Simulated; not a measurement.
Correlation energies from several functionals, in hartree. Species: Tl2+ [Xe] 4f14 5d10 6s1; Te41+ [Ne] 3s1; K9+ [Ne]; Mn [Ar] 3d5 4s2. All-electron calculation, non-relativistic Kohn-Sham, r2SCAN, spin-polarised, spherical densities, point nucleus; meta-GGA in the generalised Kohn-Sham scheme. Program: a radial shooting solver on a logarithmic mesh with Libxc functionals. Every spin shell is full or empty, so the densities are truly spherical. Functionals are evaluated on that one density, not self-consistently.

PW92: Tl2+ -8.3468; Te41+ -1.3832; K9+ -0.98636; Mn -2.0520
Wigner: Tl2+ -4.2784; Te41+ -0.57479; K9+ -0.54486; Mn -1.2113
Chachiyo: Tl2+ -8.2566; Te41+ -1.3737; K9+ -0.97320; Mn -2.0116
P86: Tl2+ -5.5187; Te41+ -0.79399; K9+ -0.50178; Mn -1.1918
TPSS: Tl2+ -4.9148; Te41+ -0.46344; K9+ -0.41624; Mn -1.0472
revTPSS: Tl2+ -4.9537; Te41+ -0.46906; K9+ -0.42385; Mn -1.0689
r2SCAN: Tl2+ -4.9508; Te41+ -0.47354; K9+ -0.40397; Mn -1.0645
B95: Tl2+ -6.1055; Te41+ -0.74566; K9+ -0.53322; Mn -1.2334

Cost: 4 timed runs behind this took 0.09 to 0.25 s of wall time each, on one thread (processor not recorded).
